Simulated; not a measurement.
Lr VI, 98 electrons, occupied as [Rn] 5f12. Method: scalar-relativistic Kohn-Sham, BLYP, spin-polarised, spherical densities, point nucleus; open shells are filled with parallel spins first (spin-orbit coupling, left out, can overturn this in heavy ions); computed with a radial shooting solver on a logarithmic mesh with Libxc functionals.

Normalised radial functions P(r) = r R(r), r in bohr:

r	5d down	6s down	6p up
0.002076	0.0003	0.1453	0.0118
0.002769	0.0007	0.1574	0.0183
0.003693	0.0015	0.1630	0.0281
0.004965	0.0033	0.1568	0.0429
0.006622	0.0069	0.1331	0.0637
0.008832	0.0141	0.0859	0.0919
0.01178	0.0286	0.0121	0.1270
0.01571	0.0562	-0.0830	0.1650
0.02096	0.1061	-0.1790	0.1946
0.02817	0.1923	-0.2355	0.1947
0.03758	0.3166	-0.1952	0.1381
0.05012	0.4651	-0.0312	0.0101
0.06685	0.5758	0.2015	-0.1598
0.08916	0.5307	0.3304	-0.2698
0.1199	0.1992	0.1576	-0.1797
0.1599	-0.3542	-0.2474	0.1176
0.2132	-0.7859	-0.4504	0.3669
0.2844	-0.6211	-0.0756	0.2222
0.3793	0.2167	0.5320	-0.2729
0.51	1.1489	0.5145	-0.5439
0.6802	1.3966	-0.2920	-0.1320
0.9073	0.9781	-1.0360	0.6067
1.21	0.4335	-1.0715	1.0064
1.614	0.1193	-0.6227	0.8528
2.17	0.0175	-0.2052	0.4339
2.894	0.0013	-0.0378	0.1345
3.86	0.0000	-0.0032	0.0218

5d down: eigenvalue -221.59 eV, 2 radial nodes at r = 0.134, 0.356 bohr, <r> = 0.698 bohr, 90 % of the charge inside 1.01 bohr. 6s down: eigenvalue -130.56 eV, 5 radial nodes at r = 0.0123, 0.0522, 0.135, 0.294, 0.622 bohr, <r> = 1.14 bohr, 90 % of the charge inside 1.61 bohr. 6p up: eigenvalue -86.740 eV, 4 radial nodes at r = 0.0510, 0.145, 0.327, 0.717 bohr, <r> = 1.40 bohr, 90 % of the charge inside 2.00 bohr.

Time and hardware: the calculation behind this took 0.42 s on one thread (processor not recorded).
